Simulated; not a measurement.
CH3Cl4NW⁻, that is W(NMe)Cl4 with one electron more. Charge -1, multiplicity 2. Geometry PBE-D4/def2-SVP, that of the neutral singlet; atoms count from 1.

| atom | x (Å) | y (Å) | z (Å) |
| --- | --- | --- | --- |
| W1 | 0.397 | 1.092 | 0.662 |
| N2 | -0.124 | -0.308 | -0.194 |
| C3 | -0.537 | -1.465 | -0.891 |
| H4 | 0.343 | -1.979 | -1.334 |
| H5 | -1.050 | -2.167 | -0.198 |
| H6 | -1.240 | -1.192 | -1.708 |
| Cl7 | -1.613 | 2.146 | 1.202 |
| Cl8 | 0.640 | 2.672 | -1.037 |
| Cl9 | 2.718 | 0.862 | 0.628 |
| Cl10 | 0.465 | 0.338 | 2.869 |

In the def2 sets W takes a core potential; there is no spin–orbit coupling.

(1) Estimate the Mulliken populations from the PBE0/def2-TZVPD orbitals of the program.

(2) Where does the spin sit?

(3) And the Mayer bond orders between bonded heavy atoms (over 0.3)?

Answers

(1) 
```json
{"atom": "W1", "charge (e)": "1.71", "spin (α − β)": "1.03", "d electrons": "3.76"}
{"atom": "N2", "charge (e)": "-0.50", "spin (α − β)": "-0.12", "d electrons": "–"}
{"atom": "C3", "charge (e)": "-0.53", "spin (α − β)": "0.00", "d electrons": "–"}
{"atom": "H4", "charge (e)": "0.21", "spin (α − β)": "0.00", "d electrons": "–"}
{"atom": "H5", "charge (e)": "0.21", "spin (α − β)": "0.00", "d electrons": "–"}
{"atom": "H6", "charge (e)": "0.21", "spin (α − β)": "0.00", "d electrons": "–"}
{"atom": "Cl7", "charge (e)": "-0.58", "spin (α − β)": "0.03", "d electrons": "–"}
{"atom": "Cl8", "charge (e)": "-0.58", "spin (α − β)": "0.03", "d electrons": "–"}
{"atom": "Cl9", "charge (e)": "-0.58", "spin (α − β)": "0.03", "d electrons": "–"}
{"atom": "Cl10", "charge (e)": "-0.58", "spin (α − β)": "0.03", "d electrons": "–"}
```
Mulliken values and Mayer orders depend strongly on the basis. With diffuse functions, as here, like atoms can get unlike values, and bond orders can come out too low or too high.

(2) Summed by element: W 1.03, N -0.12, C 0.00, H -0.01, Cl 0.10, of 1 unpaired in all. Largest on single atoms: W1 1.03, N2 -0.12, Cl9 0.03.

(3) W1–N2 2.15 (1.72 Å); W1–Cl7 0.59 (2.33 Å); W1–Cl8 0.60 (2.33 Å); W1–Cl9 0.60 (2.33 Å); W1–Cl10 0.60 (2.33 Å); N2–C3 0.59 (1.41 Å).
